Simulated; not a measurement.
Results of a calculation; reference values are marked as such.
Question: These are the eigenvalues of the occupied orbitals of an atom or ion with whole-number occupations (eV). Level of theory: scalar-relativistic Kohn-Sham, BLYP, spin-unpolarised, spherical densities, point nucleus (a radial shooting solver on a logarithmic mesh with Libxc functionals).

| orbital | eigenvalue |
|---|---|
| 1s | -146735.5 |
| 2s | -28494.29 |
| 2p | -22728.45 |
| 3s | -7422.043 |
| 3p | -5857.420 |
| 3d | -4707.602 |
| 4s | -2010.466 |
| 4p | -1502.404 |
| 4d | -1064.297 |
| 4f | -624.0444 |
| 5s | -486.9099 |
| 5p | -323.5412 |
| 5d | -172.6508 |
| 6s | -91.8086 |
| 6p | -53.6947 |
| 5f | -35.5646 |

Which element is it, and in what charge state? The configuration may be excited.

Answer: Z = 101, mendelevium, charge +3: Md3+ in [Rn] 5f12. The list shows which subshells hold electrons but not how many an open one holds; the 1s level, -5392.4 hartree, gives Z - s = 103.9 by -(Z - s)^2/2, which with screening and relativity narrows Z to a few neighbours, and the depths of the outer levels then fix element, charge and occupations together.

Timing: the calculation behind this took 0.11 s of wall time on one thread (processor not recorded).
